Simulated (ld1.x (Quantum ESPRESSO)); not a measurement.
## Debugging a pseudopotential input (chromium, ld1.x (Quantum ESPRESSO) 7.5)

Command:

```bash
ld1.x < Cr.in > Cr.out
```

Input:

```
&input
   title='Cr', zed=24., rel=1, dft='PBE', iswitch=3,
   config='[Ar] 3d5 4s0.5 4p0',
   nld=3, rlderiv=4.00, eminld=-3.0, emaxld=5.0, deld=0.02
 /
 &inputp
   pseudotype=2, tm=.false., rho0=0.005, lloc=2,
   nlcc=.false.,
   file_pseudopw='Cr.UPF', file_wfcaegen='ae.wfc', file_wfcncgen='nc.wfc', file_beta='beta', file_chi='chi'
 /
3
4S  1  0   0.50   0.00  2.65  2.65  0.0
6P  2  1   0.00   0.00  3.70  3.70  0.0
3D  3  2   5.00   0.00  1.55  1.55  0.0
 &test
   configts(1)='3d5 4s0.5 4p0'
 /
```

Output:

```
Program LD1 v.7.5

 %%%%%%%%%%%%%%%%%%%%%%%%%%%%%%%%%%%%%%%%%%%%%%%%%%%%%%%%%%%%%%%%%%%%%%%%%%%%%%
     Error in routine ld1_setup (2):
     no all electron for this ps
 %%%%%%%%%%%%%%%%%%%%%%%%%%%%%%%%%%%%%%%%%%%%%%%%%%%%%%%%%%%%%%%%%%%%%%%%%%%%%%

     stopping ...
```

Problem. This input was made by a single change from one that runs to its end. What was changed?

Solution. The change: label 4P replaced by a shell that config does not hold. The program refuses the input: "ld1_setup: no all electron for this ps".
